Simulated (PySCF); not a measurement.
An element was calculated at PBE0 (PySCF 2.14, ECP, a triple-zeta basis, no spin-orbit coupling), in the ground configurations that NIST lists.

* electron affinity: 3.056 eV
* first ionisation energy: 9.961 eV
* second ionisation energy: 17.727 eV
* third ionisation energy: 28.743 eV
* polarisability of the atom: 40.1 bohr³

Which element is it?

Astatine (At, Z = 85), in def2-TZVPPD with the def2 core potential (60 electrons). NIST lists 9.318, 17.88 ± 0.02, 26.58 ± 0.05 eV for these ionisation energies.
